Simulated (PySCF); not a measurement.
Input of a run (PBE0-D3(BJ)/def2-SVP geometry optimisation, gas phase (PySCF 2.14.0)), started from a GFN2-xTB structure with every atom displaced at random (by about 0.01 Å):
```
{"job": {"xc": "PBE0", "basis": "def2-SVP", "d3": "d3bj", "grid": 1, "shake": 0.01, "kind": "geom"}, "charge": 0, "multiplicity": 1}
C     -2.742100     3.146410     0.954260
C     -2.543770     2.279200    -0.004940
C     -2.846730     0.828690     0.101070
Si    -1.174800    -0.067390     0.548500
O     -0.581060     0.498920     1.927870
C     -1.211960    -1.963180     0.661480
C      0.146530    -2.446990     0.095080
Si     0.731450    -1.157820    -1.199950
C      2.500550    -0.742840    -1.002640
C      3.666040    -0.465030    -0.911050
C      5.058670    -0.123510    -0.785610
O     -0.161290     0.133850    -0.691300
H     -3.253870     2.903420     1.873220
H     -2.526790     4.215140     0.842020
H     -2.068820     2.577400    -0.925990
H     -3.557010     0.665920     0.903980
H     -3.232130     0.470140    -0.829400
H     -0.391120     1.441740     2.030880
H     -1.356030    -2.349020     1.678100
H     -2.044990    -2.367040     0.063430
H      0.041690    -3.460310    -0.301290
H      0.877080    -2.498200     0.894250
H      0.318630    -1.403760    -2.598420
H      5.556050    -0.807050    -0.116110
H      5.569030    -0.192020    -1.764760
H      5.158560     0.907940    -0.409550
```

Output (energies in Eh, forces in Eh/bohr):
```
step   0  E = -1041.50948370  max force = 0.055841
step   1  E = -1041.52277847  max force = 0.006415
step   2  E = -1041.52333305  max force = 0.002466
step   3  E = -1041.52329210  max force = 0.004434
step   4  E = -1041.52350135  max force = 0.001478
step   5  E = -1041.52355511  max force = 0.000623
step   6  E = -1041.52359006  max force = 0.000929
step   7  E = -1041.52362062  max force = 0.001037
step   8  E = -1041.52364693  max force = 0.000634
step   9  E = -1041.52367432  max force = 0.000465
step  10  E = -1041.52369006  max force = 0.000399
step  11  E = -1041.52369946  max force = 0.000266
optimisation converged
```

Problem. Summarise the run.

Solution. The energy falls by 0.387 eV over 12 energy and gradient evaluations, the largest force component goes from 0.0558 to 2.7e-04 Eh/bohr, and the atoms move by 0.245 Å rms after alignment. The bond that changes most is C3–Si4 (sp3 carbon bound to silicon to oxygen-bound silicon), which shortens by 0.067 Å. Bonds longer at the end by more than 0.005 Å: 15 of 26; shorter: 4. Among the angles that change most is Si4–O5–H18, from 120.5° to 113.5°. Among the dihedrals that turn most is C3–Si4–O5–H18, from -57° to -39°. The energy rose by more than 1e-6 Eh at step 3. The first step brought 94 % of the lowering.

Problem. What are the final bond lengths?

Solution. C1=C2 1.338 Å, C2–C3 1.492 Å, C3–Si4 1.882 Å, Si4–O5 1.660 Å, Si4–C6 1.881 Å, C6–C7 1.545 Å, C7–Si8 1.893 Å, Si8–C9 1.823 Å, C9≡C10 1.220 Å, C10–C11 1.450 Å, Si8–O12 1.679 Å, Si4–O12 1.679 Å, C1–H13 1.096 Å, C1–H14 1.093 Å, C2–H15 1.097 Å, C3–H16 1.103 Å, C3–H17 1.102 Å, O5–H18 0.965 Å, C6–H19 1.101 Å, C6–H20 1.105 Å, C7–H21 1.102 Å, C7–H22 1.103 Å, Si8–H23 1.492 Å, C11–H24 1.101 Å, C11–H25 1.101 Å, C11–H26 1.101 Å. Numbering counts from 1 in the input's order; the species is `C=CC[Si@@]1(O)CC[Si@H](C#CC)O1`.

The run used 246 basis functions and 89 SCF cycles in all. The run took 10 min wall, 22 min CPU on 2 threads, Intel Xeon Platinum 8175M at 2.50 GHz (x86_64), shared host with 32 logical CPUs at a one-minute load of 26, and the process peaked at 1.7 GiB of memory.

Whether it is a minimum is left open (no frequencies). The numbers are those of one conformer.
